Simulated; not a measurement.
Values are calculated unless marked as measured or tabulated.
The nitrogen ion N3+, configuration [He] 2s2. Code: a radial shooting solver on a logarithmic mesh with Libxc functionals. Model: non-relativistic Kohn-Sham, r2SCAN, spin-polarised, spherical densities, point nucleus; meta-GGA in the generalised Kohn-Sham scheme.

Unscreened Slater integrals over Kohn-Sham orbitals (eV). They are taken over the spin-up orbitals. Empty in this configuration: 2p.

integral    value
F0(2s,2s)  22.174
F0(2s,1s)  30.982
G0(2s,1s)  2.5732
F0(2s,2p)  22.768
G1(2s,2p)  13.878
F0(1s,1s)  112.30
F0(1s,2p)  32.655
G1(1s,2p)  4.2509
F0(2p,2p)  23.666
F2(2p,2p)  11.194

Run time: the run behind this took 0.06 s (wall time) on one thread of Arm Neoverse V2. The host was shared, so the time is rough.
